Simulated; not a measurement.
Correlation energies from several functionals, in hartree. Species: Og [Rn] 5f14 6d10 7s2 7p6; Re2+ [Xe] 4f14 5d5; Ga3+ [Ar] 3d10; Be+ [He] 2s1; Og [Rn] 5f14 6d10 7s2 7p6. All-electron calculation, non-relativistic Kohn-Sham, LDA (Slater exchange, Perdew-Wang correlation), spin-polarised, spherical densities, point nucleus. Program: a radial shooting solver on a logarithmic mesh with Libxc functionals. Every spin shell is full or empty, so the densities are truly spherical. Functionals are evaluated on that one density, not self-consistently.

PW92: Og -12.886; Re2+ -7.5881; Ga3+ -2.6242; Be+ -0.17228; Og -12.886
Wigner: Og -6.4051; Re2+ -3.8551; Ga3+ -1.5079; Be+ -0.10851; Og -6.4051
PBE: Og -7.8570; Re2+ -4.4335; Ga3+ -1.3852; Be+ -0.053690; Og -7.8570
PBEsol: Og -8.7228; Re2+ -4.9685; Ga3+ -1.5828; Be+ -0.068555; Og -8.7228
LYP: Og -6.5815; Re2+ -3.9384; Ga3+ -1.3898; Be+ -0.061535; Og -6.5815
P86: Og -8.7833; Re2+ -4.9778; Ga3+ -1.5675; Be+ -0.054592; Og -8.7833
AM05: Og -12.236; Re2+ -7.1465; Ga3+ -2.4218; Be+ -0.15060; Og -12.236
SCAN: Og -7.9100; Re2+ -4.4761; Ga3+ -1.3842; Be+ -0.050331; Og -7.9100
r2SCAN: Og -7.9142; Re2+ -4.4901; Ga3+ -1.3921; Be+ -0.050397; Og -7.9142

Run times: 5 timed runs behind this took 0.09 to 0.4 s of wall time each (median 0.31 s), on one thread (processor not recorded).
